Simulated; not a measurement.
This geometry of CH₆BFO (10 atoms, charge 0, multiplicity 1) is a first-order saddle point.

The calculation used RKS PBE0-D4/6-31G*.

```xyz
10
Properties=species:S:1:pos:R:3
B 0.004 0.339 0.004
F -0.030 -0.400 1.527
C 1.377 0.032 -0.700
H 1.468 -1.029 -0.958
H 1.447 0.589 -1.643
H 2.252 0.297 -0.091
H -1.046 0.052 -0.492
O -0.083 1.642 0.760
H 0.779 2.082 0.765
H -0.092 0.692 1.655
```

Question: Which two structures does it join? (They come from a converged band through this point; their orientation in space is the band's.)

Answer: Bonds broken: B1–F2, O8–H10. Bonds formed: F2–H10. CH6BFO becomes CH5BO + FH.

Initial state:

```xyz
10
Properties=species:S:1:pos:R:3
B 0.075 -0.007 0.145
F 0.139 -0.663 1.357
C 1.395 -0.013 -0.734
H 1.531 -1.008 -1.177
H 1.351 0.700 -1.566
H 2.307 0.191 -0.153
H -1.007 -0.056 -0.392
O 0.010 1.678 0.735
H 0.881 1.842 1.129
H -0.608 1.632 1.483
```

Final state:

```xyz
10
Properties=species:S:1:pos:R:3
B 0.157 0.620 -0.290
F -0.652 -0.391 2.343
C 1.493 0.113 -0.925
H 1.581 -0.969 -0.759
H 1.476 0.244 -2.014
H 2.403 0.587 -0.537
H -0.920 0.240 -0.648
O 0.119 1.552 0.718
H 1.008 1.835 0.978
H -0.588 0.467 1.962
```

Question: How far does it lie above each of them?

Answer: 77.7 kJ/mol above the first and 40.1 kJ/mol above the second. This is the barrier of this one path; another mechanism may lie lower. The orbitals stay closed-shell, which can raise the energy where a bond breaks towards radicals; this wasn't checked here.

The run took 2.7 min on 1 thread of Arm Neoverse V1, on a shared host, peak memory 0.14 GiB.
